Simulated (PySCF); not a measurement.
Gas-phase reaction: 2 SiBr4 + 2 CF + SiF4 → 3 SiBr2 + 2 CF3Br

Energies from PySCF, thermal terms from the rigid-rotor harmonic-oscillator model, ideal gas at 1 bar. † marks an energy on the PBE0/def2-TZVP geometry and frequencies; other levels use their own. 6-31G* has spherical d functions here. Open shells (unrestricted): CF (multiplicity 2, electronic degeneracy 4); the rest are closed-shell singlets. Spin-orbit splitting is ignored; it lowers the true energy and changes the entropy of CF. B3LYP is the form with VWN-RPA correlation. Br: all electrons, no relativistic terms. The harmonic model lacks anharmonicity and excited electronic states, which grow with temperature; levels with a mode under 35 cm⁻¹ are left out. Soft modes under 120 cm⁻¹ make the harmonic entropy rough for SiBr4.

```json
[
 {"level": "B3LYP/6-31G*", "ΔE electronic, kJ": "268", "ΔH°(298 K), kJ": "276", "ΔS°(298 K), J/K": "45", "ΔG°(1800 K), kJ": "227"},
 {"level": "HF/6-31G*", "ΔE electronic, kJ": "561", "ΔH°(298 K), kJ": "573", "ΔS°(298 K), J/K": "46", "ΔG°(1800 K), kJ": "528"},
 {"level": "M06-2X/def2-TZVP†", "ΔE electronic, kJ": "426", "ΔH°(298 K), kJ": "434", "ΔS°(298 K), J/K": "42", "ΔG°(1800 K), kJ": "390"},
 {"level": "PBE0/def2-SVP†", "ΔE electronic, kJ": "222", "ΔH°(298 K), kJ": "230", "ΔS°(298 K), J/K": "42", "ΔG°(1800 K), kJ": "186"},
 {"level": "r2SCAN/def2-TZVP†", "ΔE electronic, kJ": "435", "ΔH°(298 K), kJ": "443", "ΔS°(298 K), J/K": "42", "ΔG°(1800 K), kJ": "399"},
 {"level": "LDA/def2-TZVP†", "ΔE electronic, kJ": "210", "ΔH°(298 K), kJ": "217", "ΔS°(298 K), J/K": "42", "ΔG°(1800 K), kJ": "174"}
]
```
ΔH° is lowest at LDA/def2-TZVP† and highest at HF/6-31G*. No reference value is set beside these.
